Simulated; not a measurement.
`C#C[CH](Cl)[SnH3]` + H₂Se → `C#C[SeH]` + `Cl[CH2][SnH3]`  (substitution at a C–C bond)

Isolated molecules relaxed with PBE0-D4/def2-TZVP; ΔE leaves out vibrations. CCSD(T)/CBS adds triple-zeta CCSD(T) − MP2 to the extrapolated MP2 energy (def2 sets, frozen cores). DFT in def2-TZVPP. def2 core potentials past Kr. For Se, Sn outer-core shells are correlated without core-valence functions, which leaves a few kJ/mol of doubt a bond. Scalar relativity is left out up to krypton. Each species was taken in one conformer, which may not be the lowest.

```
            species  r2SCAN energy (Eh)
`C#C[CH](Cl)[SnH3]`          -791.75485
               H₂Se         -2402.73603
         `C#C[SeH]`         -2478.85045
    `Cl[CH2][SnH3]`          -715.63179
```

(1) Work out ΔE.

Largest T1 diagnostic among the species: 0.013.

Answers

(1) ΔE = (-2478.85045) + (-715.63179) − (-791.75485) − (-2402.73603) = 0.00864 Eh = +0.24 eV. CCSD(T)/CBS gives +0.22 eV.

The D4 term adds +0.06 eV with B3LYP and +0.03 eV with PBE0; it sums over pairs of atoms, weighted by their polarisabilities, and B3LYP, whose exchange is more repulsive, gets the larger term.

B3LYP here is the variant with VWN-RPA as its local correlation; programs differ in this.

Wall-clock times of runs on species here (3 to 10 atoms): PBE0-D4/def2-TZVPP single point (4 runs), 0.56 to 2.9 s each; CCSD(T)/def2-TZVPP single point (4 runs), 1.4 s to 3.1 min each. They ran on 2 to 4 threads of various AMD EPYC and Arm Neoverse processors. The hosts were shared, so the times are rough. The program was a development build.
